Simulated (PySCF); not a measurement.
All values below come from r2SCAN-D4/def2-TZVP (PySCF). All species are isolated molecules in the gas phase. One relaxed conformer stands for a flexible species; it need not be the lowest. Excitations are Tamm–Dancoff values on a coarser integration grid. The basis has no diffuse functions, so Rydberg states are missing or too high.

Reference species (SMILES): `C[SiH](C)O` (C–Si–O–H torsion 68°) (neutral, multiplicity 1).

The T1 excitation (TDA) comes out as 7.22 eV and the HOMO comes out as -7.06 eV.

Changed species: `C[SiH2]CO` (C–Si–C–O torsion 173°, Si–C–O–H torsion -54°).

### Question
Give the shifts of the T1 excitation (TDA) and HOMO.

### Answer
the T1 excitation (TDA) decreases by 1.23 eV, to 5.99 eV; the HOMO goes up by 0.86 eV, to -6.20 eV.
